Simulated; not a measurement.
Species: W4+. Configuration: [Kr] 4d10 4f14 5s1.5 5p6 5d2 6d0.5 (fractional occupations, a model configuration). Method: Dirac Kohn-Sham, LDA (Slater exchange, Perdew-Wang correlation), spin-unpolarised, spherical densities, point nucleus; open shells fill j = l - 1/2 first; computed with a radial shooting solver on a logarithmic mesh with Libxc functionals.

Spin-orbit splittings of the eigenvalues, e(l+1/2) - e(l-1/2), with zeta = 2 splitting/(2l+1) and mean radii in bohr:

| shell | occ. | splitting (eV) | zeta (eV) | <r> j=l-1/2 | <r> j=l+1/2 |
|---|---|---|---|---|---|
| 2p | 6 | 1351 | 901.0 | 0.06367 | 0.07163 |
| 3p | 6 | 292.2 | 194.8 | 0.1907 | 0.2054 |
| 3d | 10 | 63.59 | 25.44 | 0.1797 | 0.1842 |
| 4p | 6 | 67.94 | 45.29 | 0.4547 | 0.4882 |
| 4d | 10 | 12.52 | 5.008 | 0.5048 | 0.5163 |
| 4f | 14 | 2.259 | 0.6454 | 0.5974 | 0.6064 |
| 5p | 6 | 10.56 | 7.042 | 1.148 | 1.238 |
| 5d | 2 | 1.175 | 0.4698 | 1.600 | 1.636 |
| 5f | 0 | 0.05614 | 0.01604 | 3.244 | 3.260 |
| 6p | 0 | 1.996 | 1.330 | 2.723 | 2.889 |
| 6d | 0.5 | 0.2617 | 0.1047 | 3.782 | 3.831 |
| 7d | 0 | 0.1238 | 0.04952 | 6.471 | 6.538 |

The calculation behind this took 0.19 s (wall time) on one thread (processor not recorded).
